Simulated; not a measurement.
Ra+, configuration [Rn] 7s1. Calculated with a radial shooting solver on a logarithmic mesh with Libxc functionals: Dirac Kohn-Sham, PBE, spin-unpolarised, spherical densities, point nucleus.

Normalised radial functions P(r) = r R(r) (large component), r in bohr:

```
   r/bohr * 5p3/2, o 6s1/2 (the largest magnitude, 1.3, reaches the edge; | marks zero, & curves that meet)
 0.003305                             * o
 0.003879                             |*o
 0.004552                             |*o
 0.005341                             |*o
 0.006268                             |*o
 0.007356                             | &
 0.008632                             | &
  0.01013                             | o*
  0.01189                             |o *
  0.01395                             |o  *
  0.01637                             o    *
  0.01921                            o|     *
  0.02254                           o |      *
  0.02646                           o |      *
  0.03105                          o  |       *
  0.03643                         o   |      *
  0.04275                          o  |      *
  0.05017                          o  |    *
  0.05888                           o | *
   0.0691                            *o
  0.08108                        *    | o
  0.09592                     *       |   o
   0.1126                   *         |    o
   0.1321                   *         |    o
    0.155                      *      | o
   0.1819                            &|
   0.2135                         o   |     *
   0.2505                      o      |           *
    0.294                      o      |              *
    0.345                         o   |            *
   0.4048                             | o   *
   0.4751                         *   |      o
   0.5575              *              |         o
   0.6542     *                       |         o
   0.7678  *                          |    o
    0.901    *                      o |
    1.057         *         o         |
    1.241             o *             |
    1.456          o          *       |
    1.709           o             *   |
    2.005              o            * |
    2.353                  o         *|
    2.761                      o      *
     3.24                         o   *
    3.803                           o *
    4.463                            o*
    5.237                             &
    6.146                             &
    7.212                             &
    8.463                             &
    9.932                             &
    11.65                             &
    13.68                             &
```

5p3/2: eigenvalue -154.74 eV, 3 radial nodes at r = 0.0660, 0.187, 0.446 bohr, <r> = 0.849 bohr, 90 % of the charge inside 1.21 bohr. 6s1/2: eigenvalue -40.405 eV, 5 radial nodes at r = 0.0166, 0.0679, 0.174, 0.387, 0.859 bohr, <r> = 1.68 bohr, 90 % of the charge inside 2.39 bohr.

The calculation behind this took 0.26 s of wall time on one thread (processor not recorded).
